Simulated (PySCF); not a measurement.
Positional isomers: styrene silyl+vinyl. All species are isolated molecules in the gas phase. One relaxed conformer stands for each flexible species; it need not be the lowest. Strings in code marks are SMILES.

Calculation: PySCF 2.14.0 with B3LYP-D3(BJ)/def2-TZVP // B3LYP-D3(BJ)/def2-SVP. All candidates: neutral, multiplicity 1. B3LYP has the VWN-RPA correlation part, as in Gaussian. Excitations are Tamm–Dancoff values on a coarser integration grid. The basis has no diffuse functions, so Rydberg states are missing or too high.

The T1 excitation (TDA) is 2.66 eV and the brightest of the four lowest singlets (TDA) is 4.40 eV. The HOMO–LUMO gap is 4.37 eV.

Q: Identify which member has these values.
A) `C=C/C=C(/[SiH3])c1ccccc1` (C–C–C–C torsion -180°, Si–C–C–C torsion -89°)
B) `C=C/C=C/c1ccccc1[SiH3]` (C–C–C–C torsion 180°, C–C–C–C torsion -11°)
C) `C=C/C=C/c1cccc([SiH3])c1` (C–C–C–C torsion -180°, C–C–C–C torsion 1°)
D) `C=C/C=C\c1ccc([SiH3])cc1` (C–C–C–C torsion 175°, C–C–C–C torsion 148°)

A: D, `C=C/C=C\c1ccc([SiH3])cc1` (C–C–C–C torsion 175°, C–C–C–C torsion 148°). The others give `C=C/C=C/c1ccccc1[SiH3]` (C–C–C–C torsion 180°, C–C–C–C torsion -11°): 2.47 eV, 4.37 eV, 4.14 eV; `C=C/C=C(/[SiH3])c1ccccc1` (C–C–C–C torsion -180°, Si–C–C–C torsion -89°): 2.99 eV, 5.27 eV, 5.11 eV; `C=C/C=C/c1cccc([SiH3])c1` (C–C–C–C torsion -180°, C–C–C–C torsion 1°): 2.49 eV, 4.52 eV, 4.17 eV
